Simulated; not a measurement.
Species: Rh II. Configuration: [Kr] 4d(up 4, down 4) 5s(up 0, down 0) (spins set by hand, not the high-spin state). Calculated with a radial shooting solver on a logarithmic mesh with Libxc functionals: scalar-relativistic Kohn-Sham, r2SCAN, spin-polarised, spherical densities, finite nucleus; meta-GGA in the generalised Kohn-Sham scheme; Fermi nuclear charge, rms radius 4.4945 fm.

Normalised radial functions P(r) = r R(r), r in bohr:

```
   r/bohr * 4p, o 4d, + 5s (the largest magnitude, 1.06, reaches the edge; | marks zero, & curves that meet)
  0.00352                             &+
 0.004695                             &+
 0.006262                             &+
 0.008352                             o*+
  0.01114                             o*+
  0.01486                             o &
  0.01982                             o +*
  0.02643                             o+  *
  0.03525                             o+    *
  0.04702                            +|o      *
  0.06271                           + | o      *
  0.08364                          +  |  o     *
   0.1125                          +  |     &
     0.15                            &|       o
      0.2                    *        | +       o
   0.2668              *              |    +    o
   0.3559                 *           |   +  o
   0.4746                            &*
    0.633                   o   +     |                *
   0.8443          o           +      |                          *
    1.126       o                   + |                         *
    1.502         o                   |       +        *
    2.003               o             |       *      +
    2.672                    o        | *              +
    3.564                         o   *            +
    4.753                           o *      +
    6.339                             &  +
    8.455                             &+
```

4p: eigenvalue -59.577 eV, 2 radial nodes at r = 0.147, 0.472 bohr, <r> = 1.09 bohr, 90 % of the charge inside 1.61 bohr. 4d: eigenvalue -13.603 eV, 1 radial node at r = 0.465 bohr, <r> = 1.53 bohr, 90 % of the charge inside 2.48 bohr. 5s (empty): eigenvalue -10.255 eV, 4 radial nodes at r = 0.0411, 0.164, 0.451, 1.19 bohr, <r> = 2.98 bohr, 90 % of the charge inside 4.41 bohr.

The run behind this took 0.25 s of wall time on one thread (processor not recorded).
